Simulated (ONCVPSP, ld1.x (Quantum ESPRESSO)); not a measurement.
# Pseudopotentials across the periodic table

Generated with ld1.x 7.5 (TM, RRKJ, ultrasoft, PAW), atompaw 4.2 or ONCVPSP 4.0.1. The cutoff is in Ry: for ld1.x and atompaw files where the sum of valence levels is converged to 10 mRy in a Bessel basis, for ONCV files where the hardest occupied wave has 1 mHa per electron of residual kinetic energy. The error is the largest all-electron minus pseudo excitation energy over each file’s own four to seven test configurations (ionisations up to +4, promotions, holes and added fractions of an electron), all of which were solved. The labels leave out finer settings (local radius, basis sizes, second energies), which also bear on the numbers. Spin-polarised tests are not counted. The rows are a selection from randomly drawn settings: files with unsolved tests, undetermined cutoffs or missed reference levels are left out.

A true bound ghost makes a file unfit for plane-wave use even where its test errors are small: the radial tests pick states by their node count and pass the ghost by.

| element | potential | cutoff (Ry) | largest error (meV) | bound ghosts |
| --- | --- | --- | --- | --- |
| N | ONCV, PBE, scalar-relativistic, rc 0.70/2.25 (sp), local smoothed, core correction yes, reference 2s1 2p4, qcut 7.6/5.2, projectors 3/2 | 600 | +1695 | s |
| P | ONCV, PW91, scalar-relativistic, rc 0.70/0.95/0.70 (spd), local d, core correction yes, reference 2s2 2p6 3s2 3p3, qcut 13.7/15.4/13.2, projectors 2/2/0 | 187 | +11 | none |
| As | TM, LDA (PZ), scalar-relativistic, rc 1.30/2.00/1.80 (spd), local s, core correction no, reference 4s1.5 4p3.5 | 45 | +100 | p, d |
| Ba | ONCV, PBEsol, fully relativistic, rc 2.15/2.60/2.15 (spd), local smoothed, core correction yes, reference 5s2 5p6 6s2, qcut 4.9/4.1/3.8, projectors 2/1/1 | 19 | -7.9 | none |

(1) Fill in the row for Fr: ONCV, PBEsol, scalar-relativistic, rc 3.35/2.15/3.20 (spd), local smoothed, core correction yes, reference 6s2 6p6 7s1, qcut 3.7/4.1/3, projectors 2/2/2.

(2) Fill in the row for As: TM, PBE, scalar-relativistic, rc 1.45/1.55 (sp), local s, core correction yes, reference 4s2 4p3.

(3) Fill in the row for Lu: ONCV, LDA (Perdew-Zunger), scalar-relativistic, rc 2.30/1.95/2.50 (spd), local smoothed, core correction yes, reference 5s2 5p6 5d1 6s1, qcut 5.1/6.7/7.4, projectors 2/1/3.

## Answers

(1) cutoff 18 Ry, largest error -13 meV, bound ghosts: none.

(2) cutoff 35 Ry, largest error -93 meV, bound ghosts: none.

(3) cutoff 24 Ry, largest error -30 meV, bound ghosts: none.

Cost: 7 timed runs behind this needed 1.8 to 6.5 s of wall time each (median 3.8 s), on one thread (processor not recorded).
